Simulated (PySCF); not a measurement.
C$_{2}$H$_{6}$BF$_{3}$O, charge +1, doublet, at the geometry of the source list (a state made from the parent by changing its charge; the spin is typed, not shown lowest); DF-B3LYP/def2-SV(P) (PySCF).

Here is a job for PySCF.
```python
from pyscf import gto, scf, dft

mol = gto.M(
    atom='''
B    -0.84490000   -0.56930000    1.19510000
F    -0.12640000    0.22900000    2.01150000
F    -0.59430000   -1.87640000    1.32960000
F    -2.13210000   -0.22540000    1.07980000
C     1.11390000   -0.68050000   -0.54940000
O    -0.21590000   -0.20410000   -0.36920000
C    -0.34680000    1.18180000   -0.66980000
H     1.80810000   -0.16810000    0.12210000
H     1.10740000   -1.74470000   -0.32300000
H     1.40880000   -0.52090000   -1.58830000
H    -0.10490000    1.34040000   -1.72240000
H     0.31000000    1.78400000   -0.03640000
H    -1.38290000    1.45430000   -0.47960000
''',
    basis='def2-sv(p)',
    charge=1,
    spin=1,
    verbose=4,
)

mf = dft.UKS(mol)
mf.xc = 'b3lyp'
mf.level_shift = 1.0
mf.max_cycle = 100
mf = mf.density_fit(auxbasis='def2-universal-jkfit')
mf.kernel()
```

Output, abridged:

```
PySCF version 2.14.0

[INPUT] verbose = 4
[INPUT] num. atoms = 13
[INPUT] num. electrons = 57
[INPUT] charge = 1
[INPUT] spin (= nelec alpha-beta = 2S) = 1
[INPUT] symmetry False subgroup None
[INPUT] Mole.unit = angstrom
[INPUT] Symbol           X                Y                Z      unit          X                Y                Z       unit  Magmom
[...]
nuclear repulsion = 351.375981681705
number of shells = 54
number of NR pGTOs = 192
number of NR cGTOs = 110
basis = def2-sv(p)
ecp = {}

******** <class 'pyscf.df.df_jk.DFUKS'> ********
method = DFUKS
initial guess = minao
damping factor = 0
level_shift factor = 1.0
DIIS = <class 'pyscf.scf.diis.CDIIS'>
diis_start_cycle = 1
diis_space = 8
diis_damp = 0
SCF conv_tol = 1e-09
SCF conv_tol_grad = None
SCF max_cycles = 100
direct_scf = False
number electrons alpha = 29  beta = 28
XC library pyscf.dft.libxc version 7.1.2
    S. Lehtola, C. Steigemann, M. J. T. Oliveira, and M. A. L. Marques,  SoftwareX 7, 1–5 (2018)
XC functionals = b3lyp
    P. J. Stephens, F. J. Devlin, C. F. Chabalowski, and M. J. Frisch,  J. Phys. Chem. 98, 11623 (1994)
radial grids:
    Treutler-Ahlrichs [JCP 102, 346 (1995); DOI:10.1063/1.469408] (M4) radial grids

becke partition: Becke, JCP 88, 2547 (1988); DOI:10.1063/1.454033
pruning grids: <function nwchem_prune>
grids dens level: 3
symmetrized grids: False
atomic radii adjust function: <function treutler_atomic_radii_adjust>
small_rho_cutoff = 0
Set gradient conv threshold to 3.16228e-05
tot grids = 158000
******** <class 'pyscf.df.df.DF'> ********
auxbasis = def2-universal-jkfit
init E= -479.823232045169

cycle= 1 E= -478.337142668555  delta_E= 1.49  |g|= 0.936  |ddm|= 2.32
cycle= 2 E= -478.732670730201  delta_E= -0.396  |g|= 0.315  |ddm|= 0.812
cycle= 3 E= -478.775276155293  delta_E= -0.0426  |g|= 0.114  |ddm|= 0.27
cycle= 4 E= -478.783566462512  delta_E= -0.00829  |g|= 0.0593  |ddm|= 0.147
cycle= 5 E= -478.78644071522  delta_E= -0.00287  |g|= 0.0336  |ddm|= 0.0702
cycle= 6 E= -478.787722854372  delta_E= -0.00128  |g|= 0.0241  |ddm|= 0.0405
cycle= 7 E= -478.788543577589  delta_E= -0.000821  |g|= 0.0193  |ddm|= 0.0265
cycle= 8 E= -478.789166213232  delta_E= -0.000623  |g|= 0.0173  |ddm|= 0.0206
cycle= 9 E= -478.789672999124  delta_E= -0.000507  |g|= 0.0162  |ddm|= 0.0171
cycle= 10 E= -478.790097045538  delta_E= -0.000424  |g|= 0.0155  |ddm|= 0.0155
cycle= 11 E= -478.790461932399  delta_E= -0.000365  |g|= 0.0145  |ddm|= 0.0141
cycle= 12 E= -478.790773875551  delta_E= -0.000312  |g|= 0.015  |ddm|= 0.0143
cycle= 13 E= -478.791045979768  delta_E= -0.000272  |g|= 0.0142  |ddm|= 0.0123
cycle= 14 E= -478.791273208418  delta_E= -0.000227  |g|= 0.0144  |ddm|= 0.0121
cycle= 15 E= -478.791473129229  delta_E= -0.0002  |g|= 0.0152  |ddm|= 0.0123
cycle= 16 E= -478.791654266008  delta_E= -0.000181  |g|= 0.0145  |ddm|= 0.0106
cycle= 17 E= -478.791808953741  delta_E= -0.000155  |g|= 0.0144  |ddm|= 0.0103
cycle= 18 E= -478.791944567807  delta_E= -0.000136  |g|= 0.014  |ddm|= 0.00932
cycle= 19 E= -478.792066498335  delta_E= -0.000122  |g|= 0.0127  |ddm|= 0.00837
cycle= 20 E= -478.792156709308  delta_E= -9.02e-05  |g|= 0.0137  |ddm|= 0.00887
cycle= 21 E= -478.792243583864  delta_E= -8.69e-05  |g|= 0.0133  |ddm|= 0.00765
cycle= 22 E= -478.792329165782  delta_E= -8.56e-05  |g|= 0.0115  |ddm|= 0.00662
cycle= 23 E= -478.792394181202  delta_E= -6.5e-05  |g|= 0.0109  |ddm|= 0.00628
cycle= 24 E= -478.792447253589  delta_E= -5.31e-05  |g|= 0.0107  |ddm|= 0.00575
cycle= 25 E= -478.792492803079  delta_E= -4.55e-05  |g|= 0.0105  |ddm|= 0.00552
cycle= 26 E= -478.792535045752  delta_E= -4.22e-05  |g|= 0.01  |ddm|= 0.00504
cycle= 27 E= -478.792574766518  delta_E= -3.97e-05  |g|= 0.00904  |ddm|= 0.00462
cycle= 28 E= -478.792604061308  delta_E= -2.93e-05  |g|= 0.00915  |ddm|= 0.0046
cycle= 29 E= -478.792627823032  delta_E= -2.38e-05  |g|= 0.00962  |ddm|= 0.00468
cycle= 30 E= -478.792649986051  delta_E= -2.22e-05  |g|= 0.00986  |ddm|= 0.00449
[...]
cycle= 53 E= -478.79288769237  delta_E= -4.44e-06  |g|= 0.00156  |ddm|= 0.00154
cycle= 54 E= -478.792891970867  delta_E= -4.28e-06  |g|= 0.00149  |ddm|= 0.0015
cycle= 55 E= -478.792896114499  delta_E= -4.14e-06  |g|= 0.00145  |ddm|= 0.00146
cycle= 56 E= -478.79290011062  delta_E= -4e-06  |g|= 0.00142  |ddm|= 0.00142
cycle= 57 E= -478.792903967421  delta_E= -3.86e-06  |g|= 0.00141  |ddm|= 0.00137
cycle= 58 E= -478.792907782103  delta_E= -3.81e-06  |g|= 0.00141  |ddm|= 0.00136
cycle= 59 E= -478.792911504888  delta_E= -3.72e-06  |g|= 0.00142  |ddm|= 0.00133
cycle= 60 E= -478.792915023551  delta_E= -3.52e-06  |g|= 0.00144  |ddm|= 0.00126
cycle= 61 E= -478.792918337438  delta_E= -3.31e-06  |g|= 0.00149  |ddm|= 0.0012
cycle= 62 E= -478.792921654886  delta_E= -3.32e-06  |g|= 0.00153  |ddm|= 0.00119
cycle= 63 E= -478.792924852144  delta_E= -3.2e-06  |g|= 0.00158  |ddm|= 0.00116
cycle= 64 E= -478.792927900744  delta_E= -3.05e-06  |g|= 0.00164  |ddm|= 0.00111
cycle= 65 E= -478.792930857134  delta_E= -2.96e-06  |g|= 0.00171  |ddm|= 0.00108
cycle= 66 E= -478.792933665828  delta_E= -2.81e-06  |g|= 0.00179  |ddm|= 0.00103
cycle= 67 E= -478.792936292939  delta_E= -2.63e-06  |g|= 0.00189  |ddm|= 0.000977
cycle= 68 E= -478.792938414817  delta_E= -2.12e-06  |g|= 0.00206  |ddm|= 0.000857
cycle= 69 E= -478.792940584891  delta_E= -2.17e-06  |g|= 0.00218  |ddm|= 0.000839
cycle= 70 E= -478.792942344802  delta_E= -1.76e-06  |g|= 0.00234  |ddm|= 0.000744
cycle= 71 E= -478.792943589272  delta_E= -1.24e-06  |g|= 0.00257  |ddm|= 0.000633
cycle= 72 E= -478.792943684968  delta_E= -9.57e-08  |g|= 0.00296  |ddm|= 0.000512
cycle= 73 E= -478.79294652884  delta_E= -2.84e-06  |g|= 0.00267  |ddm|= 0.000843
cycle= 74 E= -478.792948131067  delta_E= -1.6e-06  |g|= 0.00274  |ddm|= 0.000615
cycle= 75 E= -478.792951571987  delta_E= -3.44e-06  |g|= 0.00243  |ddm|= 0.00103
cycle= 76 E= -478.792954662426  delta_E= -3.09e-06  |g|= 0.0023  |ddm|= 0.000997
cycle= 77 E= -478.792956726468  delta_E= -2.06e-06  |g|= 0.00243  |ddm|= 0.000792
cycle= 78 E= -478.792957910547  delta_E= -1.18e-06  |g|= 0.00271  |ddm|= 0.000646
cycle= 79 E= -478.792961382615  delta_E= -3.47e-06  |g|= 0.00237  |ddm|= 0.00103
cycle= 80 E= -478.792964486762  delta_E= -3.1e-06  |g|= 0.00222  |ddm|= 0.000985
cycle= 81 E= -478.792966907592  delta_E= -2.42e-06  |g|= 0.00227  |ddm|= 0.000846
cycle= 82 E= -478.792969395323  delta_E= -2.49e-06  |g|= 0.00226  |ddm|= 0.000846
cycle= 83 E= -478.792974038319  delta_E= -4.64e-06  |g|= 0.0018  |ddm|= 0.00143
cycle= 84 E= -478.792977863398  delta_E= -3.83e-06  |g|= 0.00171  |ddm|= 0.00126
cycle= 85 E= -478.792981401316  delta_E= -3.54e-06  |g|= 0.00173  |ddm|= 0.00119
cycle= 86 E= -478.79298533281  delta_E= -3.93e-06  |g|= 0.00167  |ddm|= 0.00129
cycle= 87 E= -478.792989038255  delta_E= -3.71e-06  |g|= 0.00168  |ddm|= 0.00123
cycle= 88 E= -478.79299213579  delta_E= -3.1e-06  |g|= 0.0018  |ddm|= 0.00108
cycle= 89 E= -478.792993912588  delta_E= -1.78e-06  |g|= 0.00213  |ddm|= 0.000821
cycle= 90 E= -478.792995241011  delta_E= -1.33e-06  |g|= 0.00242  |ddm|= 0.000685
cycle= 91 E= -478.792998672401  delta_E= -3.43e-06  |g|= 0.00219  |ddm|= 0.00103
cycle= 92 E= -478.793001363375  delta_E= -2.69e-06  |g|= 0.00222  |ddm|= 0.000896
cycle= 93 E= -478.793003289804  delta_E= -1.93e-06  |g|= 0.0024  |ddm|= 0.000746
cycle= 94 E= -478.79300729051  delta_E= -4e-06  |g|= 0.00216  |ddm|= 0.00119
cycle= 95 E= -478.793011066563  delta_E= -3.78e-06  |g|= 0.00209  |ddm|= 0.00118
cycle= 96 E= -478.793014619343  delta_E= -3.55e-06  |g|= 0.00211  |ddm|= 0.00115
cycle= 97 E= -478.793017990106  delta_E= -3.37e-06  |g|= 0.00217  |ddm|= 0.0011
cycle= 98 E= -478.793018614647  delta_E= -6.25e-07  |g|= 0.00275  |ddm|= 0.000772
cycle= 99 E= -478.793016742947  delta_E= 1.87e-06  |g|= 0.00358  |ddm|= 0.000775
cycle= 100 E= -478.793016529079  delta_E= 2.14e-07  |g|= 0.00382  |ddm|= 0.000443
SCF not converged.
SCF energy = -478.793016529079 after 100 cycles  <S^2> = 0.75370938  2S+1 = 2.0037059
```

Convergence was not reached.
